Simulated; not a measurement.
Species: Rh23+. Configuration: [Ar] 3d4 (the NIST ground configuration).

All-electron calculation, Dirac Kohn-Sham, PBE, spin-unpolarised, spherical densities, finite nucleus; open shells fill j = l - 1/2 first; Fermi nuclear charge, rms radius 4.4945 fm. Program: a radial shooting solver on a logarithmic mesh with Libxc functionals.

Energy parts (eV):
| part | energy |
|---|---|
| total | -121821.064 |
| kinetic | 127392.064 |
| electron-nucleus | -274653.560 |
| Hartree | 28398.807 |
| exchange-correlation | -2958.374 |

Orbitals (lengths in bohr, moments of r in powers of bohr):
orbital  occ.  eigenvalue (eV)      <r^4>
1s1/2       2        -23928.36  5.367e-06
2s1/2       2        -4227.875  0.0009408
2p1/2       2        -3985.629  0.0006154
2p3/2       4        -3839.888  0.0006988
3s1/2       2        -1368.814    0.03463
3p1/2       2        -1277.233    0.03249
3p3/2       4        -1247.310    0.03545
3d3/2       4        -1096.197    0.02633
3d5/2       0        -1089.749    0.02702

The highest occupied level is 3d3/2 at -1096.2 eV. For comparison, the ionisation energy in NIST's Atomic Spectra Database is 1131 eV (theoretical). In exact Kohn-Sham theory the highest level is minus the ionisation energy, but local and semilocal functionals leave it too shallow, through self-interaction and a potential that decays too fast; potentials with the right tail come closer. The density falls to 0.001 e/bohr^3 at r = 1.07 bohr. Summed over all electrons, <r^2> = 1.854 bohr^2, which gives a Langevin (diamagnetic) susceptibility term of -1.47 x 10^-6 cm^3/mol. The electron density at the nucleus is 1.211e+05 e/bohr^3.

Beside tabulated values, note that spin-unpolarised runs miss the spin-polarisation part of the exchange energy of open shells.

The calculation behind this took 0.06 s of wall time on one thread (processor not recorded).
